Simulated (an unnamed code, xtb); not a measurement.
One start relaxed at several levels (xtb for GFN2-xTB, else the unnamed code in def2-TZVP with def2 ECPs; correlated levels with the program's default frozen cores; the unnamed code runs restricted): [InH2]+, start shape: linear.

```xyz
3

In     0.0000     0.0000     0.0000
H      0.5301     1.1237     1.1828
H     -0.5301    -1.1237    -1.1828
```
Charge +1, spin multiplicity 1.

Bonds are judged by distance (1.2 times the sum of covalent radii, 1.32 for bridging hydrogen, 1.5 where pieces are held stiffly; atoms across a flat four-ring of two O, N, S or halogen bridges, and doubly bridged s-block atoms, are not joined).

```
level     first stationary point  lowering from it (kcal/mol)     final structure  point group  In–H bonds (Å)  lowest mode (cm⁻¹)  rough cost (core-s, shared machine)
--------  ----------------------  ---------------------------  ------------------  -----------  --------------  ------------------  -----------------------------------
GFN2-xTB                 minimum                          0.0  same bonds, linear          D∞h           1.740                 308                                    -
HF                       minimum                          0.0  same bonds, linear          D∞h           1.669                 645                                   10
MP2                      minimum                          0.0  same bonds, linear          D∞h           1.651                 676                                   20
CCSD(T)                  minimum                          0.0  same bonds, linear          D∞h           1.668                 638                                   90
```

CCSD(T): Frozen orbitals beyond the core potentials: 4.
